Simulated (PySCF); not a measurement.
Relativistic effects on the NMR shieldings of `N#[C][Pt-](<-[C-]#[O+])(<-[C-]#[O+])<-[C-]#[O+]`, [C4NO3Pt]-

Cartesian coordinates in Å; atom numbers follow the order of the lines, from 1:
```xyz
9

Pt   -0.010   -0.010   -0.187
C     0.287   -0.009    1.903
N     0.449   -0.008    3.059
C     1.780   -0.007   -0.925
O     2.839   -0.002   -1.378
C    -1.004    1.617   -0.521
O    -1.598    2.582   -0.730
C    -1.008   -1.634   -0.519
O    -1.602   -2.599   -0.728
```

Total charge -1.

Calculated values (PySCF integrals, density fitting): GIAO shieldings, PBE0/pcSseg-1 (x2c-TZVPall-2c with s functions decontracted on Pt), no solvent, finite nuclei, PBE0-D3(BJ)/def2-SVP geometry.

Equivalent atoms are averaged.

Isotropic shieldings, scalar-relativistic X2C:
```
   atoms  σ (ppm)
     Pt1     3520
O5/O7/O9    -70.2
      N3    -92.8
      C2     49.0
C4/C6/C8    -31.6
```

(1) Give the shieldings of the two-component calculation and the changes.

(2) How much does spin–orbit coupling lower the total energy, and what happens to the HOMO–LUMO gap?

Results:

(1) 
```tsv
atoms	place against the nearest atom past Zn	spin change	σ, full (ppm)
Pt1	itself	+4650	8170
O5/O7/O9	2 bonds away	+0.4	-69.9
N3	2 bonds away	+0.1	-92.7
C2	bonded	+36.8	85.7
C4/C6/C8	bonded	+24.6	-7.0
```

Spin change: spin–orbit X2C less spin-free X2C; at a heavy nucleus it also holds the spin-dependent field terms, which shield all compounds of the element alike (a few ppm at F already). Among H and C the largest spin change is at C2 (bonded): shielded by 36.8 ppm, so its chemical shift falls against a spin-free estimate.

(2) With screened-nuclear spin–orbit coupling the energy falls by 468.3 eV, nearly all of it in the cores of the heavy atoms; the gap goes from 5.64 to 5.61 eV.

Of two timed runs behind this (inputs of 9 atoms), the shorter took 2.1 min of wall time and the longer 8.9 min, on one thread of Arm Neoverse V1. The hosts were shared with other jobs.
